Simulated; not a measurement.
The Al1–H2 bond of AlH6N (SMILES N.[AlH3]) is stretched (multiplicity 1, the rest rigid).
Geometry at rest (charge 0, multiplicity 1):
```xyz
8

Al    -0.6463    -0.1085     0.4767
H      0.0671    -0.8154     1.7178
H     -1.0928     1.4142     0.6527
H     -1.5252    -1.0271    -0.4891
N      1.0080     0.1692    -0.7435
H      0.7469     0.6228    -1.6143
H      1.4448    -0.7187    -0.9734
H      1.7049     0.7502    -0.2863
```

Cores are frozen in the correlated methods.

Run with an electronic-structure code (Gaussian basis) for Hartree–Fock, density functionals and correlated methods. Each number belongs to the level named beside it.

Energies above the point at 1.597 Å (the B3LYP-D3(BJ) bond length), FIC-MRCISD+Q on CASSCF(2,2)/cc-pV(T+d)Z (kcal/mol): 4.73 at 1.437 Å; 2.89 at 1.756 Å; 90.49 at 5.109 Å.

Problem. Take the last value as the depth D of a Morse curve D(1 − e^(−a(R − R₀)))², fit a and R₀ to the two near points, and test it at 2.155 and 2.794 Å.

Solution. 
With D = 90.5, both near points (counted from the curve's value at 1.597 Å) are met by a = 1.26 Å⁻¹ and R₀ = 1.600 Å, so k = 2Da² = 288 kcal/(mol Å²). The curve then gives 23.0 and 54.8 kcal/mol; the level itself gives 22.9 and 56.9, so Morse is off by 0.1 and -2.0.

The program is a first-principles code.
